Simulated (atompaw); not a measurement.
## Pseudopotential generation for boron (B): PAW (atompaw), PBEsol, scalar-relativistic.

B (Z = 5), PAW, made with atompaw 4.2.0.5 (PBEsol, scalar-relativistic). Core [He], reference 2s2 2p1. Waves: 2s (bound): rc 3.00 bohr; 2s channel at -0.4 Ry: rc 3.00 bohr; 2p (bound): rc 3.00 bohr; 2p channel at 2.3 Ry: rc 3.00 bohr; 3d channel at 0.15 Ry: rc 3.00 bohr; 3d channel at 1.5 Ry: rc 3.00 bohr. Local part: bessel scheme, radius 2.05 bohr. Core correction: smooth core density matched at 2.50 bohr. Augmentation charge: besselshape compensation charge, radius 2.25 bohr; PAW radius 3.00 bohr; waves and projectors: custom rrkj gramschmidtortho.

Results:

| Quantity | Value |
| --- | --- |
| Cutoffs needed | 6 Ry and 8 Ry (the cutoffs (Ry, on a coarse ladder) from which the occupation-weighted sum of valence levels, in a spherical-Bessel basis at the reference potential, stays within 10 and 1 mRy of its value at 400 Ry) |
| Ghost test | no extra level below or beside the all-electron valence levels (s, p, d, f tested) (spherical-Bessel basis up to 400 Ry, 20 bohr box) |
| Lowest eigenvalue of the overlap operator | 0.19 (s channel) |
| Overlap eigenvalues printed by atompaw (projector basis) | 9.83e-05, 0.154, 0.468, 24.8, 27.5, 490 |
| Share of each valence orbital outside the PAW sphere | 2s 12 %, 2p 23 % |

Generation and tests took about 0.61 s on one core of a shared server CPU.
